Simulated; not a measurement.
Species: Rn. Configuration: [Hg] 6p5.5 5f0.5 (fractional occupations, a model configuration). Calculated with a radial shooting solver on a logarithmic mesh with Libxc functionals: Dirac Kohn-Sham, LDA (Slater exchange, Perdew-Wang correlation), spin-unpolarised, spherical densities, finite nucleus; open shells fill j = l - 1/2 first; Fermi nuclear charge, rms radius 5.6915 fm.

X-ray form factor f0, the Fourier transform of the density (f0(0) = 86):

sin(theta)/lambda (1/angstrom),f0 (electrons)
0.05,84.263
0.1,81.002
0.15,76.744
0.2,72.329
0.25,68.169
0.3,64.356
0.4,57.601
0.5,51.735
0.6,46.644
0.8,38.524
1,32.368
1.25,26.321
1.5,21.704
2,16.165

Timing: the calculation behind this took 0.2 s of wall time on one thread (processor not recorded).
